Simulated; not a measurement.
Values are calculated unless marked as measured or tabulated.
Ts XXIV, configuration [Hg] 5f(5/2: 6, 7/2: 6) 6p(1/2: 2, 3/2: 0) (not the ground configuration).

Code: a radial shooting solver on a logarithmic mesh with Libxc functionals. Model: Dirac Kohn-Sham, PBE, spin-unpolarised, spherical densities, finite nucleus; Fermi nuclear charge, rms radius 6.13 fm (estimated from 0.836 A^(1/3) + 0.57 fm).

Energy parts (Ry):
total: -106680.5925
kinetic: 161225.9540
electron-nucleus: -300113.4002
Hartree: 33707.6870
exchange-correlation: -1500.8333

Orbitals (lengths in bohr, moments of r in powers of bohr):
orbital  occ.  eigenvalue (Ry)      <r^2>      <r^4>  small-component weight
1s1/2       2        -15928.36  0.0001198  4.665e-08                2.31e-01
2s1/2       2        -3340.823   0.001683  5.386e-06                5.77e-02
2p1/2       2        -3274.151   0.001050  2.684e-06                5.89e-02
2p3/2       4        -2243.139   0.002197  9.589e-06                4.27e-02
3s1/2       2        -932.3988    0.01127  0.0001970                2.03e-02
3p1/2       2        -896.1686   0.009703  0.0001550                2.06e-02
3p3/2       4        -644.8038    0.01568  0.0003863                1.57e-02
3d3/2       4        -584.5480    0.01141  0.0002297                1.56e-02
3d5/2       6        -544.2534    0.01290  0.0002862                1.47e-02
4s1/2       2        -298.9908    0.05061   0.003670                8.04e-03
4p1/2       2        -280.3926    0.04855   0.003461                8.01e-03
4p3/2       4        -207.5422    0.07213   0.007503                6.16e-03
4d3/2       4        -177.9144    0.06782   0.006966                5.92e-03
4d5/2       6        -166.7620    0.07431   0.008310                5.56e-03
4f5/2       6        -128.0594    0.06248   0.006511                5.20e-03
4f7/2       8        -124.7225    0.06527   0.007062                5.05e-03
5s1/2       2        -107.6131     0.1909    0.05031                3.17e-03
5p1/2       2        -98.93838     0.1951    0.05327                3.07e-03
5p3/2       4        -76.99942     0.2811     0.1097                2.33e-03
5d3/2       4        -64.07410     0.3057     0.1333                2.10e-03
5d5/2       6        -60.99495     0.3321     0.1568                1.96e-03
5f5/2       6        -45.29220     0.3899     0.2283                1.60e-03
5f7/2       6        -44.53036     0.4042     0.2447                1.55e-03
6s1/2       2        -48.16337     0.6615     0.5864                1.20e-03
6p1/2       2        -44.48182     0.7065     0.6730                1.13e-03
6p3/2       0        -37.71221     0.9637      1.239                8.97e-04

The highest occupied level is 6p1/2 at -605.21 eV. The electron density at the nucleus is 5.552e+07 e/bohr^3. Summed over all electrons, <r^2> = 14.96 bohr^2, which gives a Langevin (diamagnetic) susceptibility term of -11.8 x 10^-6 cm^3/mol.

The run behind this took 0.23 s of wall time on one thread (processor not recorded).
